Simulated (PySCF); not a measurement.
Method used: core-valence-separated Tamm–Dancoff BHandHLYP/aug-pcX-1 (pcseg-1 on H, def2-SVPD on Si) in PySCF, non-relativistic, gas phase, PBE0-D3(BJ)/def2-SVP geometry. No empirical shift is added; at this level the pattern usually sits a few eV under experiment.

Main lines of an unknown, eV (oscillator strength): C K: 285.2 (0.011), 285.3 (0.009), 285.6 (0.028), 285.7 (0.019), 285.9 (0.031). Listed: the first five lines at most of each edge with a tenth or more of its strongest line's intensity; roots within 0.03 eV on the same or equivalent atoms are summed. Only the lowest roots were sought, and the top ones are left out.

Problem. Which candidate gives them?
A. `[SiH3][Si]([SiH3])([SiH3])C(C)C`
B. `[SiH2]([SiH2][SiH2]CCC)[SiH3]`

Solution. B. 

- `CCC[SiH2][SiH2][SiH2][SiH3]`: C K: 285.2 (0.011), 285.3 (0.009), 285.6 (0.028), 285.7 (0.019), 285.9 (0.031). First C line listed at 285.2 eV, hole on the sp3 carbon bound to silicon.
- `CC(C)[Si]([SiH3])([SiH3])[SiH3]`: C K: 285.1 (0.024), 285.4 (0.017), 285.8 (0.028), 286.1 (0.048), 286.2 (0.056). First C line listed at 285.1 eV, hole on the sp3 carbon bound to silicon.

One conformer each; other structures than these candidates weren't tested.

The values belong to the conformer `[CH3:1][CH2:2][CH2:3][SiH2:4][SiH2:5][SiH2:6][SiH3:7]`: C1–C2–C3–Si4 -179°, C2–C3–Si4–Si5 180°, C3–Si4–Si5–Si6 177°, Si4–Si5–Si6–Si7 57°.

Run times: of two timed runs behind this (inputs of 23 atoms), the shorter needed 71 s of wall time and the longer 73 s, on one thread of Arm Neoverse N1. The hosts were shared with other jobs.
